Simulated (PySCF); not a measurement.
The vertical singlet excitations below were computed for one of the candidates. Method used: TDDFT PBE0/def2-SVPD, vertical, gas phase, core orbitals frozen in the response (PySCF 2.14.0, density-fitted response routines). Geometries: GFN2-xTB, one conformer each.

```tsv
state	E (eV)	λ (nm)	f
S1	4.37	283.6	0.0001
S2	5.55	223.4	0.475
S3	5.66	219.1	0.0001
S4	5.79	214.2	0.099
S5	6.61	187.7	0.0030
S6	6.79	182.5	0.0029
```

Triplets computed (Tamm–Dancoff): 3.23, 4.02 eV.

Orbital energies (eV): HOMO-3 -10.13, HOMO-2 -9.46, HOMO-1 -8.84, HOMO -8.75, LUMO -2.82, LUMO+1 0.31, LUMO+2 0.65.

**Question.** Which structure fits? All have the formula C5H5NO2.
A. `C=C(CC#N)C(=O)O`
B. `COC(=O)/C=C/C#N`
C. `C=C(C#N)C(=O)OC`
D. `N#CC/C=C\C(=O)O`
E. `CNC(=O)C#CC=O`

**Answer.** B. Its S1 lies at 4.37 eV; the nearest of the others has S1 at 4.66 eV. S1 is HOMO-1→LUMO (97%). Löwdin shares by element: HOMO carbon 62% or more, nitrogen 21% (atoms not listed hold the other 17%); LUMO carbon 58% or more, nitrogen 12% (atoms not listed hold the other 30%). At the same level the other candidates give, for their lowest levels:
- `C=C(C#N)C(=O)OC`: 4.66 eV (f 0.000); 5.72 eV (f 0.120); 6.08 eV (f 0.151); 6.09 eV (f 0.001); 6.77 eV (f 0.002); T1 3.38 eV; HOMO -8.68, LUMO -2.51 eV
- `N#CC/C=C\C(=O)O`: 4.69 eV (f 0.001); 6.16 eV (f 0.305); 6.41 eV (f 0.018); 6.58 eV (f 0.024); 6.98 eV (f 0.105); T1 3.78 eV; HOMO -8.56, LUMO -2.10 eV
- `CNC(=O)C#CC=O`: 3.68 eV (f 0.000); 4.31 eV (f 0.007); 4.62 eV (f 0.043); 4.93 eV (f 0.012); 5.55 eV (f 0.036); T1 3.07 eV; HOMO -8.11, LUMO -2.59 eV
- `C=C(CC#N)C(=O)O`: 4.92 eV (f 0.000); 6.16 eV (f 0.172); 6.62 eV (f 0.004); 6.81 eV (f 0.097); 7.01 eV (f 0.054); T1 3.77 eV; HOMO -8.69, LUMO -2.03 eV

The values belong to the conformer `[CH3:1][O:2][C:3](=[O:4])/[CH:5]=[CH:6]/[C:7]#[N:8]`: C1–O2–C3–O4 0°, O2–C3–C5–C6 180°.

Timing: 5 timed runs behind this (TDDFT PBE0/def2-SVPD; inputs of 13 atoms) took 23 to 61 s of wall time each (median 34 s), on one thread of various AMD EPYC, Arm Neoverse and Intel Xeon processors. The hosts were shared with other jobs, which can slow a run.
